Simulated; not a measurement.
Exchange energies: the exact (Fock) value of the Kohn-Sham orbitals and density-functional approximations, in hartree. Species: Li2+ 1s1; Es95+ [He] 2s2; Zn [Ar] 3d10 4s2; Sn3+ [Kr] 4d10 5s1; Re [Xe] 4f14 5d5 6s2. Calculated with a radial shooting solver on a logarithmic mesh with Libxc functionals: non-relativistic Kohn-Sham, PBE, spin-polarised, spherical densities, point nucleus. Every spin shell is full or empty, so the densities are truly spherical. Functionals are evaluated on that one density, not self-consistently.

functional	Li2+	Es95+	Zn	Sn3+	Re
exact	-0.931374	-80.5039	-69.4351	-158.041	-309.923
LDA	-0.79946	-70.564	-65.536	-150.32	-298.10
B88	-0.92445	-80.444	-69.751	-158.05	-310.47
PBEsol	-0.87340	-76.419	-67.822	-154.43	-304.54
PW91	-0.91602	-80.051	-69.718	-158.00	-310.41
WC	-0.89487	-78.203	-68.966	-156.64	-308.28
EV93	-0.96762	-83.972	-69.832	-157.58	-308.74
TPSS	-0.93207	-80.978	-69.676	-157.57	-308.97
SCAN	-0.93205	-80.119	-69.791	-158.30	-310.37
r2SCAN	-0.93205	-80.035	-69.615	-157.87	-309.64
TASK	-0.93205	-77.644	-67.755	-154.53	-304.30

Timing: 5 timed runs behind this took 0.09 to 0.44 s of wall time each (median 0.28 s), on one thread (processor not recorded).
